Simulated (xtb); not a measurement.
xtb input (GFN1-xTB):

```bash
xtb mol.xyz --gfn 1 --sp --chrg 1 --uhf 1
```
mol.xyz:
```
3

Si     0.80197483    -0.19760247     0.60595417
H      2.06331240    -0.51011346    -0.15628702
Cl    -0.78182117     0.19273812    -0.48982772
```

Output:

```
-----------------------------------------------------------
     |                   =====================                   |
     |                           x T B                           |
     |                   =====================                   |
     |                         S. Grimme                         |
     |          Mulliken Center for Theoretical Chemistry        |
     |                    University of Bonn                     |
      -----------------------------------------------------------

   xtb is free software: you can redistribute it and/or modify it under
   the terms of the GNU Lesser General Public License as published by
   the Free Software Foundation, either version 3 of the License, or
   (at your option) any later version.

   xtb is distributed in the hope that it will be useful,
   but WITHOUT ANY WARRANTY; without even the implied warranty of
   MERCHANTABILITY or FITNESS FOR A PARTICULAR PURPOSE.  See the
   GNU Lesser General Public License for more details.

   Cite this work as:
   * C. Bannwarth, E. Caldeweyher, S. Ehlert, A. Hansen, P. Pracht,
     J. Seibert, S. Spicher, S. Grimme, WIREs Comput. Mol. Sci., 2020, 11,
     e01493. DOI: 10.1002/wcms.1493

   for GFN2-xTB:
   * C. Bannwarth, S. Ehlert and S. Grimme., J. Chem. Theory Comput., 2019,
     15, 1652-1671. DOI: 10.1021/acs.jctc.8b01176
   for GFN1-xTB:
   * S. Grimme, C. Bannwarth, P. Shushkov, J. Chem. Theory Comput., 2017,
     13, 1989-2009. DOI: 10.1021/acs.jctc.7b00118
   for GFN0-xTB:
   * P. Pracht, E. Caldeweyher, S. Ehlert, S. Grimme, ChemRxiv, 2019, preprint.
     DOI: 10.26434/chemrxiv.8326202.v1
   for GFN-FF:
   * S. Spicher and S. Grimme, Angew. Chem. Int. Ed., 2020, 59, 15665-15673.
     DOI: 10.1002/anie.202004239

   for ALPB and GBSA implicit solvation:
   * S. Ehlert, M. Stahn, S. Spicher, S. Grimme, J. Chem. Theory Comput.,
     2021, 17, 4250-4261. DOI: 10.1021/acs.jctc.1c00471

   for ddCOSMO and CPCM-X implicit solvation:
   * M. Stahn, S. Ehlert, S. Grimme, J. Phys. Chem. A,
     2023, XX, XXXX-XXXX. DOI: 10.1021/acs.jpca.3c04382

   for DFT-D4:
   * E. Caldeweyher, C. Bannwarth and S. Grimme, J. Chem. Phys., 2017,
     147, 034112. DOI: 10.1063/1.4993215
   * E. Caldeweyher, S. Ehlert, A. Hansen, H. Neugebauer, S. Spicher,
     C. Bannwarth and S. Grimme, J. Chem. Phys., 2019, 150, 154122.
     DOI: 10.1063/1.5090222
   * E. Caldeweyher, J.-M. Mewes, S. Ehlert and S. Grimme, Phys. Chem. Chem. Phys.
     2020, 22, 8499-8512. DOI: 10.1039/D0CP00502A

   for sTDA-xTB:
   * S. Grimme and C. Bannwarth, J. Chem. Phys., 2016, 145, 054103.
     DOI: 10.1063/1.4959605

   in the mass-spec context:
   * V. Asgeirsson, C. Bauer and S. Grimme, Chem. Sci., 2017, 8, 4879.
     DOI: 10.1039/c7sc00601b
   * J. Koopman and S. Grimme, ACS Omega 2019, 4, 12, 15120-15133.
     DOI: 10.1021/acsomega.9b02011

   for metadynamics refer to:
   * S. Grimme, J. Chem. Theory Comput., 2019, 155, 2847-2862
     DOI: 10.1021/acs.jctc.9b00143

   for SPH calculations refer to:
   * S. Spicher and S. Grimme, J. Chem. Theory Comput., 2021, 17, 1701-1714
     DOI: 10.1021/acs.jctc.0c01306

   for ONIOM refer to:
   * C. Plett, A. Katbashev, S. Ehlert, S. Grimme, M. Bursch,
     Phys. Chem. Chem. Phys., 2023, 25, 17860-17868. DOI: 10.1039/D3CP02178E

   for DIPRO refer to:
   * J. Kohn, N. Gildemeister, S. Grimme, D. Fazzi, A. Hansen,
     J. Chem. Phys., 2023, just accepted.

   for PTB refer to:
   * S. Grimme, M. Mueller, A. Hansen, J. Chem. Phys., 2023, 158, 124111.
     DOI: 10.1063/5.0137838

   with help from (in alphabetical order)
   P. Atkinson, C. Bannwarth, F. Bohle, G. Brandenburg, E. Caldeweyher
   M. Checinski, S. Dohm, S. Ehlert, S. Ehrlich, I. Gerasimov, C. Hölzer
   A. Katbashev, J. Kohn, J. Koopman, C. Lavigne, S. Lehtola, F. März, M. Müller,
   F. Musil, H. Neugebauer, J. Pisarek, C. Plett, P. Pracht, F. Pultar,
   J. Seibert, P. Shushkov, S. Spicher, M. Stahn, M. Steiner, T. Strunk,
   J. Stückrath, T. Rose, and J. Unsleber

   ID    Z sym.   atoms
    1   14 Si     1
    2    1 H      2
    3   17 Cl     3

           -------------------------------------------------
          |                Calculation Setup                |
           -------------------------------------------------

           -------------------------------------------------
          |                 G F N 1 - x T B                 |
           -------------------------------------------------

        Reference                      10.1021/acs.jctc.7b00118
      * Hamiltonian:
        H0-scaling (s, p, d)           1.850000    2.250000    2.000000
        zeta-weighting                 0.000000
      * Dispersion:
        s8                             2.400000
        a1                             0.630000
        a2                             5.000000
        s9                             0.000000
      * Repulsion:
        kExp                           1.500000
        rExp                           1.000000
      * Coulomb:
        alpha                          2.000000
        third order                    atomic
        anisotropic                    false
      * Halogen bond correction:
        rad-scale                      1.300000
        damping                        0.440000

          ...................................................
          :                      SETUP                      :
          :.................................................:
          :  # basis functions                  22          :
          :  # atomic orbitals                  20          :
          :  # shells                            8          :
          :  # electrons                        11          :
          :  # halogen bonds                     0          :
          :  max. iterations                   250          :
          :  Hamiltonian                  GFN1-xTB          :
          :  restarted?                      false          :
          :  GBSA solvation                  false          :
          :  PC potential                    false          :
          :  electronic temp.          300.0000000     K    :
          :  accuracy                    1.0000000          :
          :  -> integral cutoff          0.2500000E+02      :
          :  -> integral neglect         0.1000000E-07      :
          :  -> SCF convergence          0.1000000E-05 Eh   :
          :  -> wf. convergence          0.2000000E-04 e    :
          :  Broyden damping             0.4000000          :
          :  net charge                          1          :
          :  unpaired electrons                  1          :
          ...................................................

 iter      E             dE          RMSdq      gap      omega  full diag
   1     -6.1252912 -0.612529E+01  0.701E+00    3.22       0.0  T
   2     -6.1628936 -0.376024E-01  0.375E+00    3.09       1.0  T
   3     -6.1738984 -0.110049E-01  0.165E+00    2.80       1.0  T
   4     -6.1788502 -0.495179E-02  0.281E-01    2.76       1.0  T
   5     -6.1788686 -0.183205E-04  0.882E-02    2.75       1.0  T
   6     -6.1788696 -0.105216E-05  0.220E-02    2.76       2.6  T
   7     -6.1788699 -0.320307E-06  0.210E-03    2.76      27.5  T
   8     -6.1788700 -0.165088E-07  0.369E-04    2.76     156.3  T
   9     -6.1788700 -0.232625E-09  0.108E-04    2.76     535.6  T
  10     -6.1788700 -0.717115E-11  0.188E-06    2.76   30761.6  T

   *** convergence criteria satisfied after 10 iterations ***

         #    Occupation            Energy/Eh            Energy/eV
      -------------------------------------------------------------
         1        2.0000           -1.1646749             -31.6924
         2        2.0000           -0.8358955             -22.7459
         3        2.0000           -0.7062572             -19.2182
         4        2.0000           -0.7030053             -19.1297
         5        2.0000           -0.6974131             -18.9776
         6        1.0000           -0.5966203             -16.2349 (HOMO)
         7                         -0.4952788             -13.4772 (LUMO)
         8                         -0.4221158             -11.4864
         9                         -0.4033677             -10.9762
        10                         -0.3662041              -9.9649
        11                         -0.3237883              -8.8107
       ...                                ...                  ...
        20                          0.8530019              23.2114
      -------------------------------------------------------------
                  HL-Gap            0.1013415 Eh            2.7576 eV
             Fermi-level           -0.5964831 Eh          -16.2311 eV

 SCC (total)                   0 d,  0 h,  0 min,  0.002 sec
 SCC setup                      ...        0 min,  0.000 sec (  2.639%)
 Dispersion                     ...        0 min,  0.000 sec (  1.062%)
 classical contributions        ...        0 min,  0.000 sec (  0.672%)
 integral evaluation            ...        0 min,  0.001 sec ( 26.390%)
 iterations                     ...        0 min,  0.001 sec ( 37.993%)
 molecular gradient             ...        0 min,  0.001 sec ( 27.917%)
 printout                       ...        0 min,  0.000 sec (  3.024%)

         :::::::::::::::::::::::::::::::::::::::::::::::::::::
         ::                     SUMMARY                     ::
         :::::::::::::::::::::::::::::::::::::::::::::::::::::
         :: total energy              -6.153134569352 Eh    ::
         :: gradient norm              0.005843328462 Eh/a0 ::
         :: HOMO-LUMO gap              2.757641911821 eV    ::
         ::.................................................::
         :: SCC energy                -6.178869952079 Eh    ::
         :: -> electrostatic           0.101783127378 Eh    ::
         :: repulsion energy           0.026404527764 Eh    ::
         :: dispersion energy         -0.000669145038 Eh    ::
         :: halogen bond corr.         0.000000000000 Eh    ::
         :: add. restraining           0.000000000000 Eh    ::
         :: total charge               1.000000000000 e     ::
         :::::::::::::::::::::::::::::::::::::::::::::::::::::

           -------------------------------------------------
          |                Property Printout                |
           -------------------------------------------------

    * Orbital Energies and Occupations

         #    Occupation            Energy/Eh            Energy/eV
      -------------------------------------------------------------
         1        2.0000           -1.1646749             -31.6924
         2        2.0000           -0.8358955             -22.7459
         3        2.0000           -0.7062572             -19.2182
         4        2.0000           -0.7030053             -19.1297
         5        2.0000           -0.6974131             -18.9776
         6        1.0000           -0.5966203             -16.2349 (HOMO)
         7                         -0.4952788             -13.4772 (LUMO)
         8                         -0.4221158             -11.4864
         9                         -0.4033677             -10.9762
        10                         -0.3662041              -9.9649
        11                         -0.3237883              -8.8107
        12                         -0.3116135              -8.4794
        13                         -0.2889207              -7.8619
        14                         -0.2864296              -7.7941
        15                         -0.2838393              -7.7237
        16                         -0.2518209              -6.8524
        17                         -0.1630917              -4.4380
       ...                                ...                  ...
        20                          0.8530019              23.2114
Note: The following floating-point exceptions are signalling: IEEE_DENORMAL
normal termination of xtb
      -------------------------------------------------------------
                  HL-Gap            0.1013415 Eh            2.7576 eV
             Fermi-level           -0.5964831 Eh          -16.2311 eV

  Mulliken/CM5 charges         n(s)   n(p)   n(d)
     1Si    0.65425  0.52551   1.594  1.133  0.619
     2H     0.08970  0.16599   0.910  0.000  0.000
     3Cl    0.25605  0.30850   1.873  4.873 -0.002

Wiberg/Mayer (AO) data.
largest (>0.10) Wiberg bond orders for each atom

 ---------------------------------------------------------------------------
     #   Z sym  total        # sym  WBO       # sym  WBO       # sym  WBO
 ---------------------------------------------------------------------------
     1  14 Si   2.765 --     3 Cl   1.887     2 H    0.878
     2   1 H    0.965 --     1 Si   0.878
     3  17 Cl   1.973 --     1 Si   1.887
 ---------------------------------------------------------------------------

Topologies differ in total number of bonds
Writing topology from bond orders to xtbtopo.mol

 dipole moment from electron density (au)
     X       Y       Z
   1.5029  -0.3704   1.0147  total (Debye):    4.704

           -------------------------------------------------
          | TOTAL ENERGY               -6.153134569352 Eh   |
          | GRADIENT NORM               0.005843328462 Eh/α |
          | HOMO-LUMO GAP               2.757641911821 eV   |
           -------------------------------------------------

------------------------------------------------------------------------
------------------------------------------------------------------------
 total:
 SCF:
```
